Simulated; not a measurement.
`FC(Cl)Br` and `OBC(F)Cl` differ in one atom or group.

PBE0-D4/def2-TZVP geometries, multiplicity 1. Each molecule was computed in one conformer, which needn't be the lowest.

Scalar relativity is left out up to krypton.

```json
{"property": "LUMO energy (PBE0/def2-TZVPP) / eV", "`FC(Cl)Br`": "-0.93"}
{"property": "HOMO–LUMO gap (ωB97M-V/def2-TZVPP) / eV", "`FC(Cl)Br`": "12.07"}
{"property": "LUMO energy (PBE/def2-TZVPP) / eV", "`FC(Cl)Br`": "-1.94"}
{"property": "LUMO energy (B3LYP/def2-TZVPP) / eV", "`FC(Cl)Br`": "-1.22"}
{"property": "HOMO energy (B3LYP/def2-TZVPP) / eV", "`FC(Cl)Br`": "-8.34"}
{"property": "HOMO energy (ωB97M-V/def2-TZVPP) / eV", "`FC(Cl)Br`": "-10.85"}
```

**Question.** What does the change do to each property? (An estimate is asked.)

**Answer.** The program gave:
```csv
property,`OBC(F)Cl`,shift
LUMO energy (PBE0/def2-TZVPP) / eV,-0.89,0.04
HOMO–LUMO gap (ωB97M-V/def2-TZVPP) / eV,11.97,-0.10
LUMO energy (PBE/def2-TZVPP) / eV,-1.90,0.04
LUMO energy (B3LYP/def2-TZVPP) / eV,-1.14,0.08
HOMO energy (B3LYP/def2-TZVPP) / eV,-8.31,0.03
HOMO energy (ωB97M-V/def2-TZVPP) / eV,-10.84,0.01
```

The zero-point energy changes by 73.8 kJ/mol with +9 modes.

B3LYP here is the variant with VWN-RPA as its local correlation; programs differ in this.

Spin–orbit coupling is left out; it splits and shifts lone-pair levels of the heavy atoms by tenths of an eV.

Positive LUMOs are unbound, so they and the gaps depend on the basis.

Wall-clock times of runs on species here (5 to 8 atoms): PBE0-D4/def2-TZVPP single point (2 runs), 2.6 to 3.6 s each; B97M-V/def2-TZVPP single point (2 runs), 6.5 to 12 s each; PBE0-D4/def2-TZVP relaxation (2 runs), 21 to 39 s each; PBE0-D4/def2-TZVP vibrational analysis (2 runs), 66 s to 2.3 min each. They ran on 2 threads of Arm Neoverse V1 (where recorded). Some hosts were shared with other jobs. The program was a development build.
